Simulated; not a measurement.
O+, 7 electrons, occupied as 1s1 2s2 2p3 3p1 (not the ground configuration). Method: non-relativistic Kohn-Sham, LDA (Slater exchange, Perdew-Zunger correlation), spin-polarised, spherical densities, point nucleus; open shells are filled with parallel spins first; computed with a radial shooting solver on a logarithmic mesh with Libxc functionals.

Unscreened Slater integrals over Kohn-Sham orbitals (cm^-1). They are taken over the spin-up orbitals.

integral,value
"F0(3p,3p)",54028
"F2(3p,3p)",27890
"F0(3p,2p)",72847
"F2(3p,2p)",11865
"G0(3p,2p)",4825.3
"G2(3p,2p)",4726.8
"F0(3p,2s)",72044
"G1(3p,2s)",3676.0
"F0(3p,1s)",79156
"G1(3p,1s)",3561.7
"F0(2p,2p)",228600
"F2(2p,2p)",105300
"F0(2p,2s)",215930
"G1(2p,2s)",127570
"F0(2p,1s)",320880
"G1(2p,1s)",46289
"F0(2s,2s)",207590
"F0(2s,1s)",293330
"G0(2s,1s)",23976
"F0(1s,1s)",1073500

Derived for the open shells (J is the average intra-shell exchange parameter used in DFT+U). 2p: J = F2/5 = 21060 cm^-1. 3p: J = F2/5 = 5578 cm^-1.

Run time: the calculation behind this took 0.12 s of wall time on one thread of Arm Neoverse N1. The host was shared with other jobs.
